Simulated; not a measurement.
Sb+, 50 electrons, occupied as [Kr] 4d10 5s1 5p3 (not the ground configuration). Method: scalar-relativistic Kohn-Sham, PBEsol, spin-polarised, spherical densities, finite nucleus; open shells are filled with parallel spins first (spin-orbit coupling, left out, can overturn this in heavy ions); Fermi nuclear charge, rms radius 4.6802 fm; computed with a radial shooting solver on a logarithmic mesh with Libxc functionals.

Unscreened Slater integrals over Kohn-Sham orbitals (hartree). They are taken over the spin-up orbitals. Empty in this configuration: 6s.

| integral | value |
|---|---|
| F0(5p,5p) | 0.34965 |
| F2(5p,5p) | 0.18890 |
| F0(5p,5s) | 0.37968 |
| G1(5p,5s) | 0.24959 |
| F0(5p,4d) | 0.43828 |
| F2(5p,4d) | 0.11801 |
| G1(5p,4d) | 0.040188 |
| G3(5p,4d) | 0.035679 |
| F0(5p,4p) | 0.44618 |
| F2(5p,4p) | 0.096054 |
| G0(5p,4p) | 0.018255 |
| G2(5p,4p) | 0.023193 |
| F0(5p,6s) | 0.20373 |
| G1(5p,6s) | 0.020707 |
| F0(5s,5s) | 0.42184 |
| F0(5s,4d) | 0.51578 |
| G2(5s,4d) | 0.068912 |
| F0(5s,4p) | 0.52824 |
| G1(5s,4p) | 0.034697 |
| F0(5s,6s) | 0.20883 |
| G0(5s,6s) | 0.010928 |
| F0(4d,4d) | 0.87636 |
| F2(4d,4d) | 0.43967 |
| F4(4d,4d) | 0.28972 |
| F0(4d,4p) | 0.95368 |
| F2(4d,4p) | 0.47919 |
| G1(4d,4p) | 0.60855 |
| G3(4d,4p) | 0.37479 |
| F0(4d,6s) | 0.22152 |
| G2(4d,6s) | 0.0081555 |
| F0(4p,4p) | 1.0544 |
| F2(4p,4p) | 0.55264 |
| F0(4p,6s) | 0.22345 |
| G1(4p,6s) | 0.0050142 |
| F0(6s,6s) | 0.16604 |

Derived for the open shells (J is the average intra-shell exchange parameter used in DFT+U). 5p: J = F2/5 = 0.03778 hartree.

Time and hardware: the calculation behind this took 0.21 s of wall time on one thread (processor not recorded).
